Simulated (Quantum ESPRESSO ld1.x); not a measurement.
Species: At2+. Configuration: [Xe] 4f14 5d9 6s2 6p3 7p1 (not the ground configuration).

All-electron calculation, Dirac Kohn-Sham, LDA (Slater exchange, VWN5 correlation), spin-unpolarised, spherical densities, point nucleus; open shells fill j = l - 1/2 first. Program: ld1.x of Quantum ESPRESSO 7.5.

Energy parts (hartree):
part                     energy
total                 -22912.76
kinetic                27057.37
electron-nucleus      -58234.88
Hartree                 8667.14
exchange-correlation    -402.39

Orbitals (lengths in bohr, moments of r in powers of bohr; r(90%) holds 90 % of the orbital's charge):
| orbital | occ. | eigenvalue (hartree) | r(90%) | <r> | <r^2> | <1/r> |
|---|---|---|---|---|---|---|
| 1s1/2 | 2 | -3517.48 | 0.0281 | 0.01529 | 0.0003252 | 107.3 |
| 2s1/2 | 2 | -638.047 | 0.100 | 0.06359 | 0.004855 | 26.70 |
| 2p1/2 | 2 | -613.700 | 0.0872 | 0.05197 | 0.003397 | 26.63 |
| 2p3/2 | 4 | -518.225 | 0.0995 | 0.06127 | 0.004573 | 20.80 |
| 3s1/2 | 2 | -156.483 | 0.244 | 0.1654 | 0.03144 | 9.771 |
| 3p1/2 | 2 | -145.454 | 0.235 | 0.1560 | 0.02846 | 9.678 |
| 3p3/2 | 4 | -123.933 | 0.259 | 0.1729 | 0.03473 | 8.145 |
| 3d3/2 | 4 | -105.959 | 0.233 | 0.1498 | 0.02634 | 8.050 |
| 3d5/2 | 6 | -101.432 | 0.240 | 0.1549 | 0.02803 | 7.717 |
| 4s1/2 | 2 | -37.6728 | 0.521 | 0.3632 | 0.1491 | 4.166 |
| 4p1/2 | 2 | -32.8386 | 0.527 | 0.3633 | 0.1504 | 4.057 |
| 4p3/2 | 4 | -27.4534 | 0.577 | 0.3986 | 0.1806 | 3.524 |
| 4d3/2 | 4 | -19.6137 | 0.595 | 0.4001 | 0.1848 | 3.335 |
| 4d5/2 | 6 | -18.6095 | 0.611 | 0.4112 | 0.1950 | 3.218 |
| 4f5/2 | 6 | -8.38032 | 0.653 | 0.4147 | 0.2041 | 2.907 |
| 4f7/2 | 8 | -8.14123 | 0.661 | 0.4205 | 0.2098 | 2.863 |
| 5s1/2 | 2 | -7.92496 | 1.12 | 0.7864 | 0.6923 | 1.780 |
| 5p1/2 | 2 | -6.18639 | 1.19 | 0.8304 | 0.7758 | 1.664 |
| 5p3/2 | 4 | -5.06755 | 1.31 | 0.9147 | 0.9410 | 1.470 |
| 5d3/2 | 4 | -2.57836 | 1.60 | 1.081 | 1.335 | 1.220 |
| 5d5/2 | 5 | -2.42696 | 1.65 | 1.114 | 1.420 | 1.178 |
| 6s1/2 | 2 | -1.59663 | 2.59 | 1.820 | 3.701 | 0.7179 |
| 6p1/2 | 2 | -1.15036 | 2.98 | 2.070 | 4.808 | 0.6248 |
| 6p3/2 | 1 | -0.98608 | 3.30 | 2.294 | 5.901 | 0.5568 |
| 7p1/2 | 1 | -0.38987 | 6.72 | 4.778 | 25.32 | 0.2659 |
| 7p3/2 | 0 | -0.35691 | 7.19 | 5.136 | 29.25 | 0.2469 |

The highest occupied level is 7p1/2 at -10.609 eV. Summed over all electrons, <r^2> = 74.08 bohr^2, which gives a Langevin (diamagnetic) susceptibility term of -58.7 x 10^-6 cm^3/mol.

The calculation behind this took 1.8 s on one thread (processor not recorded).
